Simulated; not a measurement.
Reactions of C$_{2}$H$_{6}$OSi$_{2}$, SMILES `[SiH3]C1=CO[SiH2]1`.

Program: an electronic-structure code. Geometries: PBE0-D4/def2-TZVP. ΔE: electronic, gas phase. CBS: MP2 limit from def2 TZ/QZ plus the TZ coupled-cluster correction, frozen cores. This one scheme is used for every species. DFT in def2-TZVPP. def2 core potentials past Kr. For Cd outer-core shells are correlated without core-valence functions, which leaves a few kJ/mol of doubt a bond. One conformer a species, not always the lowest.

| reaction | CCSD(T)/CBS(def2) (kcal/mol) |
| --- | --- |
| `[SiH3]C1=CO[SiH2]1` + `[OH][Cd][F]` → `[F][Cd][O][SiH3]` + `C1=C[SiH2]O1` | -19.2 |
| `[SiH3]C1=CO[SiH2]1` + `OCCO` → `OCCO[SiH3]` + `C1=C[SiH2]O1` | ? |
| `[SiH3]C1=CO[SiH2]1` + `CO[SiH](O)Cl` → `CO[SiH](Cl)O[SiH3]` + `C1=C[SiH2]O1` | -19.4 |
| `[SiH3]C1=CO[SiH2]1` + `CS[Si]O` → `CS[Si]O[SiH3]` + `C1=C[SiH2]O1` | -16.5 |
| `[SiH3]C1=CO[SiH2]1` + `O[SiH2]S` → `O[SiH]([SiH3])S` + `C1=C[SiH2]O1` | 7.1 |

(1) Fill in the missing values. (An estimate is asked.)

Largest T1 diagnostic: 0.017, for `[OH][Cd][F]`.

## Answers

(1) The calculation gave: `[SiH3]C1=CO[SiH2]1` + `OCCO` → `OCCO[SiH3]` + `C1=C[SiH2]O1`: -15.7 kcal/mol.

Wall times of runs on species here: PBE0-D4/def2-TZVP vibrational analysis (6 runs), 22 s to 2.3 min each. They ran on 2 to 4 threads of various AMD EPYC, Arm Neoverse and Intel Xeon processors (where recorded). Some shared hosts; development build.
